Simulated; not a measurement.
`[F][In]([Cl])[O][SiH3]` + ethane → `C[CH2][In]([F])[Cl]` + silanol at 500 K and 1 bar (formal exchange of groups at the In–O bond).

Computed with an electronic-structure code on PBE0-D4/def2-TZVP structures; ΔE is electronic, products minus reactants. CBS: MP2 limit from def2 TZ/QZ plus the TZ coupled-cluster correction, frozen cores. This one scheme is used for every species. def2 core potentials past Kr. For In outer-core shells are correlated without core-valence functions, which leaves a few kJ/mol of doubt a bond. Each species was taken in one conformer, which may not be the lowest.

| species | CCSD(T)/CBS energy (Eh) | H − E (kJ/mol) | S (J/(mol·K)) |
| --- | --- | --- | --- |
| `[F][In]([Cl])[O][SiH3]` | -1115.57293 | 133.5 | 475.4 |
| `CC` | -79.71954 | 220.5 | 259.9 |
| `C[CH2][In]([F])[Cl]` | -828.58684 | 226.1 | 460.5 |
| `O[SiH3]` | -366.69042 | 127.4 | 292.9 |

H − E and S are ideal-gas, rigid-rotor, harmonic terms from PBE0-D4/def2-TZVP, for one conformer and one mirror image of each species. 1 Eh = 2625.50 kJ/mol, R = 8.31446 J/(mol·K).

Problem. By hand: ΔE, ΔH, ΔS and ΔG.

Solution. ΔE = (-828.58684) + (-366.69042) − (-1115.57293) − (-79.71954) = 0.01521 Eh = 39.9 kJ/mol. Δ(H − E) = 226.1 + 127.4 − 133.5 − 220.5 = -0.5, so ΔH = 39.4 kJ/mol. ΔS = 460.5 + 292.9 − 475.4 − 259.9 = 18.1 J/(mol·K). ΔG = 39.4 − 500 × (18.1)/1000 = 30.3 kJ/mol.

Problem. By hand: the equilibrium constant, and the temperature at which ΔG would vanish if ΔH and ΔS stayed fixed.

Solution. log₁₀ K = −ΔG/(RT ln 10) = -3.2. ΔG = 0 at ΔH/ΔS = 2177 K, though so small a ΔS makes that figure unsure.

ΔH outweighs TΔS. A doubt of 5 kJ/mol in ΔE shifts log₁₀ K by 0.5 here. Other conformers and mirror images would add mixing entropy, several J/(mol·K) or more a flexible species. Modes under 60 cm⁻¹, often nearly free rotors, make the harmonic entropy too high. These are equilibria of isolated gas molecules and say nothing of rates. Largest T1 diagnostic: 0.015 (customary marks: 0.02 for closed shells, 0.045 for open ones).

Wall times of runs on species here (6 to 10 atoms): PBE0-D4/def2-TZVP relaxation (4 runs), 2.7 to 91 s each; PBE0-D4/def2-TZVP vibrational analysis (4 runs), 20 s to 3.2 min each. They ran on 2 to 4 threads of Arm Neoverse V2 (where recorded). Some hosts were shared, and the program was a development build.
